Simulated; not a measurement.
Series: bis(dithiolene) complexes. Isolated molecules, 0 K electronic values unless said otherwise. Each species was relaxed from one start; no search for lower structures was made at this level. Multiplicities of some members were assumed. In the def2 sets, heavy atoms carry core potentials.

Computed with PBE0-D3(BJ)/def2-SVPD // r2SCAN-D4/def2-SVP.

| species | coordination number | mean distance from the central atom to its bonded neighbours (Å) |
|---|---|---|
| [Au(mnt)2]- | 4 | 2.358 |
| [Pt(mnt)2] | 4 | 2.290 |
| [Au(edt)2]- | 4 | ___ |

**Question.** Complete the blanks.

**Answer.** 
- [Au(edt)2]-, mean Au–S distance: 2.368 Å
